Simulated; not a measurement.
Reactions of `O[SiH2][GeH2][OH]`.

Calculated with an electronic-structure code (gas phase, PBE0-D4/def2-TZVP geometries, no zero-point term in ΔE). CCSD(T)/CBS is the MP2 limit (def2-TZVPP, def2-QZVPP) plus CCSD(T) − MP2 in def2-TZVPP, frozen cores. This one scheme is used for every species. DFT in def2-TZVPP. Open shells (•) are unrestricted, without spin–orbit coupling. For As, Ge outer-core shells are correlated without core-valence functions, which leaves a few kJ/mol of doubt a bond. Scalar relativity is left out up to krypton. Each species was taken in one conformer, which may not be the lowest.

| reaction | CCSD(T)/CBS(def2) (kJ/mol) |
| --- | --- |
| `O[SiH2][GeH2][OH]` + `N[SiH](O)O` → `O[SiH2]N[SiH](O)O` + `[OH][GeH3]` | -78 |
| `O[SiH2][GeH2][OH]` + `C=C[S][GeH3]` → `O[SiH2][S][GeH3]` + `C=[CH][GeH2][OH]` | ? |
| `O[SiH2][GeH2][OH]` + `[SiH3]`• → `O[SiH][GeH2][OH]`• + SiH₄ | -16 |
| `O[SiH2][GeH2][OH]` + `[SiH3]P` → `O[SiH2]P[SiH3]` + `[OH][GeH3]` | ? |
| `O[SiH2][GeH2][OH]` + `[NH2][GeH]` → `[NH2][GeH2][SiH2]O` + `[OH][GeH]` | 10 |
| `O[SiH2][GeH2][OH]` + `F[Si](Cl)(Cl)O[SiH3]` → `O[SiH2][Si](F)(Cl)Cl` + `[OH][GeH2][O][SiH3]` | 86 |
| `O[SiH2][GeH2][OH]` + `FC([SiH3])S` → `O[SiH2][GeH2][F]` + `OC([SiH3])S` | -27 |
| `O[SiH2][GeH2][OH]` + `[SiH3]C[AsH2]` → `[OH][GeH2][CH2][SiH3]` + `O[SiH2][AsH2]` | -54 |

Task: Fill in the missing values. (Estimate.)

Result: Computed: `O[SiH2][GeH2][OH]` + `C=C[S][GeH3]` → `O[SiH2][S][GeH3]` + `C=[CH][GeH2][OH]`: -106.3 kJ/mol; `O[SiH2][GeH2][OH]` + `[SiH3]P` → `O[SiH2]P[SiH3]` + `[OH][GeH3]`: -27.4 kJ/mol.

Largest T1 diagnostic: 0.016, for `[OH][GeH]`.

Wall-clock times of runs on species here (4 to 13 atoms): PBE0-D4/def2-TZVPP single point (24 runs), 0.4 to 8.5 s each on 2 to 4 threads, plus one NVIDIA H100 GPU for one of the runs; PBE0-D4/def2-TZVP vibrational analysis (17 runs), 9 s to 3.5 min each on 2 to 4 threads, plus one NVIDIA H100 GPU for one of the runs. They ran on various AMD EPYC, Arm Neoverse and Intel Xeon processors (where recorded). Some hosts and some GPUs were shared with other jobs. The program was a development build.
